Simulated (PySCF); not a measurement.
Members of one family of related compounds. Theory: PySCF 2.14.0, density-fitted response routines, TDDFT CAM-B3LYP/def2-SVPD, vertical, gas phase, core orbitals frozen in the response. Geometries: PBE0-D3(BJ)/def2-SVP; one conformer of each isolated species. Triplets are in the Tamm–Dancoff approximation. 'Strongest' means the level of largest summed f among the lowest 10 singlets; it needn't be the same kind of state in each. Atoms past krypton carry core potentials; spin–orbit coupling is left out.

Problem. Rank by computed lowest singlet excitation energy, highest first.
A. `[CH3][Be][Br]` (BeMeBr)
B. `[H][Be][CH3]` (BeMeH)
C. `C#[C][Be][CH3]` (BeMe(CCH))
D. `[CH3][Be][Cl]` (BeMeCl)
E. `[CH3][Be][C]#N` (BeMe(CN))
F. `[CH3][Be][I]` (BeMeI)
G. `[CH3][Be][S]C` (BeMe(SMe))
H. `[CH3][Be][Se]C` (BeMe(SeMe))

Solution. D (7.73 eV), A (7.19 eV), B (6.55 eV), E (6.37 eV), F (6.18 eV), C (5.40 eV), G (4.84 eV), H (4.35 eV).

```
        SMILES  S1 (eV)  T1 (eV)  α (au)  HOMO (eV)  strongest (eV)  first f ≥ 0.01 (nm)             S1 mainly
 [CH3][Be][Cl]     7.73     7.03    41.3     -10.53            9.03                  160      H→L+1/L+2 (≥80%)
 [CH3][Be][Br]     7.19     6.79    49.1     -10.09            8.20                  163  H-1/H→L+1/L+2 (≥69%)
  [H][Be][CH3]     6.55     6.08    31.2      -9.92            8.14                  156         H→L/L+1 (87%)
[CH3][Be][C]#N     6.37     5.35    41.2     -10.85            8.74                  186  H-2/H-1→L/L+1 (≥89%)
  [CH3][Be][I]     6.18     5.80    62.9      -9.14            7.80                  186    H-1/H→L/L+1 (≥78%)
C#[C][Be][CH3]     5.40     4.51    49.3      -9.54            7.79                  180    H-1/H→L/L+1 (≥88%)
 [CH3][Be][S]C     4.84     4.55    62.4      -8.26            7.37                  204             H→L (91%)
[CH3][Be][Se]C     4.35     4.05    70.3      -7.87            6.01                  219             H→L (93%)
```

H and L stand for HOMO and LUMO. A slash joins orbitals within 0.01 eV of each other, whose weights are summed (≥ marks a lower bound).

Time and hardware: 7 timed runs behind this (TDDFT CAM-B3LYP/def2-SVPD; inputs of 6 to 10 atoms) needed 4.1 to 18 s of wall time each (median 12 s), on one thread (processor not recorded).
